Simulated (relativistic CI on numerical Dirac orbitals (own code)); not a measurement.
# Electric-dipole lines of Th XXII

Computed by Dirac-Coulomb-Breit CI, orbitals from a KLI potential per configuration, QED by a radiative potential, unscaled Slater integrals (own radial code, finite nucleus).

Configuration list (outside the closed core [Kr] 4d10): 4f14 5s2 5p6 5d, 4f14 5s2 5p6 5f, 4f14 5s2 5p5 5d2, 4f14 5s2 5p6 6s, 4f14 5s 5p6 5d2, 4f14 5s2 5p6 5g, 4f14 5s2 5p5 5d 5f, 4f14 5s2 5p6 6p, 4f14 5s 5p6 5d 5f, 4f14 5s2 5p5 5d 5g, 4f14 5s2 5p6 6d, 4f14 5s2 5p5 5d 6s, 4f14 5s2 5p6 7s, 4f14 5s2 5p6 6f, 4f14 5s 5p6 5d 5g, 4f14 5s2 5p5 5d 6p, 4f14 5s2 5p6 7p, 4f13 5s2 5p6 5d2, 4f14 5s2 5p6 7d, 4f14 5s2 5p5 5d 6d, 4f14 5p6 5d3, 4f14 5p5 5d4, 4f14 5p5 5d3 5f, 4f14 5p6 5d 5f2, 4f14 5p6 5f3, 4f14 5p5 5d2 5f2, 4f14 5p6 5f2 6s, 4f14 5p6 5f2 5g, 4f14 5p5 5d 5f3. Double excitations out of closed p, d and f shells are left out; levels of such configurations are missing from the list, as are those of other unlisted configurations, and high levels can miss mixing partners. These lack a partner that the ground configuration has and come out too high: 4f14 5s2 5p5 5d 5g, 4f14 5s2 5p5 5d 6s, 4f14 5s2 5p5 5d 6p, 4f13 5s2 5p6 5d2, 4f14 5s2 5p5 5d 6d.

```tsv
λ vac (nm)	Lower	Upper	A (s⁻¹)	log gf	S velocity/length
7.5967	4f14 5s2 5p6 5d 2D_3/2 [1]	4f14 5s2 5p5 5d2 2D°_3/2 [43]	2.44e+12	0.93	0.71
7.6968	4f14 5s2 5p6 5d 2D_5/2 [2]	4f14 5s2 5p5 5d2 2P°_3/2 [51]	1.52e+12	0.73	0.81
7.7027	4f14 5s2 5p6 5d 2D_5/2 [2]	4f14 5s2 5p5 5d2 2F°_7/2 [50]	1.69e+12	1.08	0.75
7.7578	4f14 5s2 5p6 5d 2D_5/2 [2]	4f14 5s2 5p5 5d2 2D°_5/2 [49]	1.67e+12	0.96	0.70
7.7804	4f14 5s2 5p6 5d 2D_3/2 [1]	4f14 5s2 5p5 5d2 2P°_1/2 [42]	1.33e+12	0.38	0.83
8.2505	4f14 5s2 5p6 5d 2D_3/2 [1]	4f14 5s2 5p5 5d2 2F°_5/2 [36]	9.41e+11	0.76	0.75
8.9339	4f14 5s2 5p5 5d2 4D°_3/2 [3]	4f14 5s2 5p5 5d 5f 4F_3/2 [116]	6.83e+11	0.51	0.75
8.9339	4f14 5s2 5p5 5d2 4D°_1/2 [4]	4f14 5s2 5p5 5d 5f 4F_3/2 [116]	7.75e+11	0.57	0.74
8.9941	4f14 5s2 5p5 5d2 4D°_3/2 [3]	4f14 5s 5p6 5d2 2F_5/2 [112]	3.71e+11	0.43	0.75
9.1218	4f14 5s2 5p5 5d2 4F°_5/2 [5]	4f14 5s 5p6 5d2 2F_5/2 [112]	4.89e+11	0.56	0.75
9.1882	4f14 5s2 5p5 5d2 2H°_11/2 [13]	4f14 5s2 5p5 5d 5f 2I_13/2 [143]	3.56e+11	0.80	0.83
9.4561	4f14 5s2 5p6 5d 2D_3/2 [1]	4f14 5s2 5p6 5f 2F°_5/2 [34]	8.66e+11	0.84	0.84
9.4653	4f14 5s2 5p5 5d2 4G°_7/2 [6]	4f14 5s2 5p5 5d 5f 4H_9/2 [100]	6.19e+11	0.92	0.91
9.4753	4f14 5s2 5p5 5d2 4F°_5/2 [5]	4f14 5s2 5p5 5d 5f 4D_7/2 [95]	3.28e+11	0.55	0.87
9.5969	4f14 5s2 5p5 5d2 4G°_9/2 [9]	4f14 5s2 5p5 5d 5f 4H_11/2 [117]	5.69e+11	0.97	0.90
9.6499	4f14 5s2 5p5 5d2 4G°_7/2 [6]	4f14 5s2 5p5 5d 5f 2G_9/2 [92]	2.51e+11	0.54	0.93
9.6603	4f14 5s2 5p5 5d2 2G°_9/2 [24]	4f14 5s2 5p5 5d 5f 2H_11/2 [157]	8.04e+11	1.13	0.82
9.6731	4f14 5s2 5p5 5d2 2G°_7/2 [14]	4f14 5s2 5p5 5d 5f 2H_9/2 [122]	6.62e+11	0.97	0.89
9.6767	4f14 5s2 5p5 5d2 2H°_11/2 [13]	4f14 5s2 5p5 5d 5f 4H_13/2 [120]	7.40e+11	1.16	0.90
9.6856	4f14 5s2 5p5 5d2 2F°_7/2 [50]	4f14 5s2 5p5 5d 5f 2G_9/2 [279]	1.53e+12	1.33	0.82
9.7240	4f14 5s2 5p5 5d2 4G°_11/2 [20]	4f14 5s2 5p5 5d 5f 2I_13/2 [143]	9.14e+11	1.26	0.86
9.7452	4f14 5s2 5p5 5d2 2G°_9/2 [19]	4f14 5s2 5p5 5d 5f 4G_11/2 [132]	6.54e+11	1.05	0.86
9.7869	4f14 5s2 5p5 5d2 2G°_9/2 [47]	4f14 5s2 5p5 5d 5f 2I_11/2 [260]	8.67e+11	1.17	0.85
9.9145	4f14 5s2 5p5 5d2 4D°_7/2 [44]	4f14 5s2 5p5 5d 5f 4F_9/2 [250]	1.03e+12	1.18	0.79
10.183	4f14 5s2 5p6 5d 2D_5/2 [2]	4f14 5s2 5p6 5f 2F°_7/2 [33]	5.73e+11	0.85	0.88
10.365	4f14 5s2 5p6 5f 2F°_5/2 [34]	4f14 5s2 5p5 5d 5f 2G_7/2 [172]	9.97e+11	1.11	0.76
10.489	4f14 5s2 5p6 5f 2F°_7/2 [33]	4f14 5s2 5p5 5d 5f 2H_9/2 [171]	1.03e+12	1.23	0.76
10.550	4f14 5s2 5p6 5d 2D_5/2 [2]	4f14 5s2 5p5 5d2 2D°_5/2 [32]	5.93e+11	0.77	0.63
10.617	4f14 5s2 5p6 5d 2D_5/2 [2]	4f14 5s2 5p5 5d2 2P°_3/2 [31]	4.81e+11	0.51	0.79
10.877	4f14 5s2 5p6 5d 2D_3/2 [1]	4f14 5s2 5p5 5d2 2D°_3/2 [25]	4.01e+11	0.45	0.63
```

Terms are leading LS components. Brackets give the number of a level in order of energy, since labels repeat. The list gives strong lines, with weight on those to low levels, among the lowest 400 of 7212 levels, so that lines to higher ones, which can be the strongest, are missing. Levels whose partners in the same complex of configurations lie outside the list can be far off, and so can their lines. Rates are taken at the computed energies, electric ones in the length gauge. A velocity-to-length ratio far from 1 marks an uncertain rate.

At this charge energies of transitions that change n are usually good to better than 1 %, and those within a shell (Δn = 0) to a few per cent.

LS names give the leading component of a level, which can be under half, so a name can repeat, a term be missing and a line seem to break the LS rules.

Time and hardware: the run behind this took 13 s on one thread of Intel Xeon 6975P-C (Granite Rapids). The host was shared with other jobs, which can slow a run.
